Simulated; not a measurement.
Reactions of CH₆GaNOSi (`O[C]([GaH2])=N[SiH3]`).

Calculated with an electronic-structure code (gas phase, PBE0-D4/def2-TZVP geometries, no zero-point term in ΔE). CCSD(T)/CBS adds triple-zeta CCSD(T) − MP2 to the extrapolated MP2 energy (def2 sets, frozen cores). This one scheme is used for every species. Double bonds are as drawn, so ΔE can hold a change between cis and trans. Functionals use def2-TZVPP. B3LYP here is the variant with VWN-RPA as its local correlation; programs differ in this. def2 core potentials past Kr. For Br, Cd, Ga, Sn outer-core shells are correlated without core-valence functions, which leaves a few kJ/mol of doubt a bond. Scalar relativity is left out up to krypton. Each species was taken in one conformer, which may not be the lowest. Close contacts that the SMILES don't draw, and that count in the energies: O···Ga 2.13 Å in `B[CH]([GaH2])CO`.

```csv
reaction,B3LYP-D4 (kcal/mol),r2SCAN-D4 (kcal/mol),CCSD(T)/CBS(def2) (kcal/mol)
`O/[C]([GaH2])=N/[SiH3]` + `C=N[SiH2]Cl` → `C=N[SiH]([SiH3])Cl` + `N=[C](O)[GaH2]`,13.8,14.8,15.2
`O/[C]([GaH2])=N/[SiH3]` + `NB1CS1` → `[GaH2][NH]B1CS1` + `O/C=N/[SiH3]`,-13.0,-11.7,-12.7
`O/[C]([GaH2])=N/[SiH3]` + `BO` → `OB[SiH3]` + `N=[C](O)[GaH2]`,20.0,20.6,20.7
`O/[C]([GaH2])=N/[SiH3]` + `[SiH3][GaH][SH]` → `[SiH3][S][GaH][SiH3]` + `N=[C](O)[GaH2]`,0.8,1.7,0.5
`O/[C]([GaH2])=N/[SiH3]` + `N#CO` → `N#C[O][GaH2]` + `O/C=N/[SiH3]`,-26.1,-24.8,-23.6
`O/[C]([GaH2])=N/[SiH3]` + `O[SiH2][SiH3]` → `O[SiH]([SiH3])[GaH2]` + `O/C=N/[SiH3]`,-4.1,-3.0,-2.0
`O/[C]([GaH2])=N/[SiH3]` + `[OH][Ga]([OH])[Br]` → `[OH][Ga]([Br])[O][SiH3]` + `N=[C](O)[GaH2]`,-9.2,-6.8,-8.6
`O/[C]([GaH2])=N/[SiH3]` + `BCCO` → `B[CH]([GaH2])CO` + `O/C=N/[SiH3]`,-16.3,-17.5,-17.4
`O/[C]([GaH2])=N/[SiH3]` + `[OH][Cd][Br]` → `[SiH3][O][Cd][Br]` + `N=[C](O)[GaH2]`,-10.5,-8.6,-10.2
`O/[C]([GaH2])=N/[SiH3]` + `[OH][SnH2][OH]` → `[OH][SnH2][O][SiH3]` + `N=[C](O)[GaH2]`,-10.1,-8.1,-9.9
```

Largest T1 diagnostic: 0.015, for `N#C[O][GaH2]`.

Wall-clock times of runs on species here (4 to 13 atoms): PBE0-D4/def2-TZVPP single point (23 runs), 0.65 to 8.5 s each on 2 to 4 threads, plus one NVIDIA H100 GPU for one of the runs; PBE0-D4/def2-TZVP vibrational analysis (20 runs), 13 s to 2.6 min each on 2 to 4 threads, plus one NVIDIA H100 GPU for 2 of the runs. They ran on various AMD EPYC, Arm Neoverse and Intel Xeon processors (where recorded). Some hosts and some GPUs were shared with other jobs. The program was a development build.
